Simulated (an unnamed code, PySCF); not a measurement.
Molecule: C3H5O2 (charge -1, singlet). It need not be the lowest isomer of its formula. Whether it binds its extra electron was not tested at this geometry. 
Coordinates optimised at B3LYP-D3(BJ)/def2-TZVP (unnamed code):
SMILES: CCC(=O)[O-]
```xyz
10

C     -1.8688     0.0360     0.3303
C     -0.6957     0.3699    -0.5850
C      0.7057    -0.0662    -0.0382
O      0.7898    -0.2218     1.2022
O      1.5982    -0.1837    -0.9078
H     -1.6718     0.4163     1.3331
H     -1.9944    -1.0465     0.4229
H     -2.8146     0.4555    -0.0359
H     -0.8255    -0.0734    -1.5764
H     -0.6446     1.4548    -0.7408
```
Charge -1, spin multiplicity 1.

Total electronic energies in hartree. Valence correlation only, unless marked. Spin-orbit coupling is left out. No relativistic terms. Basis-set limits of correlation are two-point, X^-3; Hartree-Fock from the larger set. The bracket is a focal-point correction in the basis named.

| level | program | energy (Eh) |
|---|---|---|
| HF/6-31G | unnamed code | -266.14281 |
| HF/cc-pwCVTZ | unnamed code | -266.36962 |
| HF/cc-pVQZ | unnamed code | -266.39077 |
| RI-HF/aug-cc-pVTZ | unnamed code | -266.37721 |
| revPBE-D3(BJ)/def2-TZVPD | unnamed code + dftd3 | -267.88822 |
| revPBE-D4/def2-TZVPD | unnamed code + dftd4 | -267.89666 |
| PBE0-D3(BJ)/def2-TZVPD | unnamed code + dftd3 | [?] |
| BHLYP-D4/def2-TZVPD | unnamed code + dftd4 | -267.80166 |
| TPSSh/def2-TZVPD | PySCF | -267.95392 |
| HSE06/def2-TZVPD | unnamed code | -267.63193 |
| LC-wPBE/def2-TZVPD | unnamed code | -267.78518 |
| B2PLYP-D3(BJ)/def2-TZVPD | unnamed code + dftd3 | -267.74957 |
| RI-MP2/aug-cc-pVTZ | unnamed code | -267.38605 |
| RI-MP2/cc-pVQZ | unnamed code | -267.44810 |
| SCS-MP2/6-31G | unnamed code | -266.65408 |
| SCS-MP2/aug-cc-pVDZ | unnamed code | -267.13026 |
| SCS-MP2/cc-pVTZ | unnamed code | -267.33692 |
| CCSD/6-31G* | unnamed code | -267.03652 |
| CCSD/aug-cc-pVDZ | unnamed code | -267.18117 |
| CCSD/aug-cc-pVTZ | unnamed code | -267.40230 |
| CCSD/cc-pVTZ | unnamed code | -267.37237 |
| CCSD(T)/aug-cc-pVTZ | unnamed code | -267.44899 |
| RI-MP2/CBS(aug-cc-pVTZ,aug-cc-pVQZ)+[CCSD(T)-MP2]/aug-cc-pVTZ | unnamed code | -267.5688 |

Complete the blanks.


- PBE0-D3(BJ)/def2-TZVPD, energy (Eh): -267.65102
